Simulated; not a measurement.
`[OH][InH][OH]`. Charge 0, multiplicity 1. In: def2 effective core potential.

```xyz
6

O     0.989    1.150    0.237
In   -0.041   -0.396   -0.464
O    -1.457   -0.774    0.858
H     1.714    1.433   -0.324
H     0.206   -1.251   -1.903
H    -1.411   -0.162    1.596
```

**Question.** List the harmonic frequencies (cm⁻¹, unscaled) at PBE0-D4/def2-TZVP. (An estimate is asked.)

**Answer.** Computed: 138, 304, 350, 411, 434, 601, 618, 780, 835, 1899, 3880, 3899.

**Question.** Is this a minimum?

**Answer.** Yes, all 12 modes are real.

**Question.** Give the ideal-gas thermochemistry at 298.15 K and 1 bar (rigid rotor, harmonic oscillator; point group Cs, symmetry number 1).

**Answer.** Zero-point energy 84.6 kJ/mol; H(298) − E = 101.1 kJ/mol; entropy 309.7 J/(mol·K), of which translation 171.3, rotation 103.0, vibration 35.3; G(298) − E = 8.7 kJ/mol.

**Question.** And at 400, 500, 600, 800 and 1000 K?

**Answer.** 
```
T (K)  H − E (kJ/mol)  S (J/mol/K)  G − E (kJ/mol)
  400           109.8        334.8           -24.1
  500           119.2        355.7           -58.7
  600           129.0        373.7           -95.2
  800           149.8        403.5          -173.0
 1000           171.6        427.8          -256.2
```

Wall-clock times of runs on this molecule (6 atoms): PBE0-D4/def2-TZVP relaxation, 28 s; PBE0-D4/def2-TZVP vibrational analysis, 1.7 min. They ran on 2 threads (processor not recorded). The program was a development build.
